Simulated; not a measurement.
Reaction (cleavage of the B–Si bond): `B[Si](B)(C)[SiH3]` + `NCS` → `BSCN` + `B[SiH](C)[SiH3]`

Program: an electronic-structure code. Geometries: PBE0-D4/def2-TZVP. ΔE: electronic, gas phase. CCSD(T)/CBS is the MP2 limit (def2-TZVPP, def2-QZVPP) plus CCSD(T) − MP2 in def2-TZVPP, frozen cores. DFT in def2-TZVPP. One conformer a species, not always the lowest. Close contacts that the SMILES don't draw, and that count in the energies: H···B 1.31 Å in `B[Si](B)(C)[SiH3]`.

Is it downhill or uphill in electronic energy at CCSD(T)/CBS, and by how much? (An estimate is asked.)

Computed: Downhill: ΔE = -87.6 kJ/mol.

What do these levels give: revPBE-D4, PBE-QIDH, BLYP, r2SCAN0, HF/def2-QZVPP, CCSD/CBS(def2)? (Estimate.)

Computed: revPBE-D4 -49.8, PBE-QIDH -74.7, BLYP -100.9, r2SCAN0 -73.4, HF/def2-QZVPP -215.2, CCSD/CBS(def2) -106.2 kJ/mol.

What do rigid-rotor, harmonic-oscillator terms from PBE0-D4/def2-TZVP frequencies (298.15 K, 1 bar) make of the CCSD(T)/CBS value? (An estimate is asked.)

The program gave: ΔZPE = -4.7 kJ/mol, ΔH = -90.8 kJ/mol, ΔS = 23 J/(mol·K), ΔG = -97.5 kJ/mol.

Largest T1 diagnostic among the species: 0.013.

The D4 term adds +7.0 kJ/mol with B3LYP and +3.4 kJ/mol with PBE0; it sums over pairs of atoms, weighted by their polarisabilities, and B3LYP, whose exchange is more repulsive, gets the larger term. From PBE to PBE0 (25 % exact exchange), in def2-TZVPP and without D4, ΔE moves by −17.4 kJ/mol. At CCSD(T), def2-SVP lies −25.5 kJ/mol from the extrapolated value and def2-TZVPP −4.7 kJ/mol.

B3LYP here is the variant with VWN-RPA as its local correlation; programs differ in this.

Wall-clock times of runs on species here (8 to 15 atoms): revPBE-D4/def2-TZVPP single point (4 runs), 1.3 to 2.6 s each; PBE0-D4/def2-TZVPP single point (4 runs), 1.8 to 4.8 s each; PBE0-D4/def2-TZVP relaxation (4 runs), 16 to 71 s each; PBE0-D4/def2-TZVP vibrational analysis (4 runs), 53 s to 3.2 min each. They ran on 2 to 4 threads of Arm Neoverse V1 or Arm Neoverse V2 (where recorded). Some hosts were shared, so the times are rough. The program was a development build.
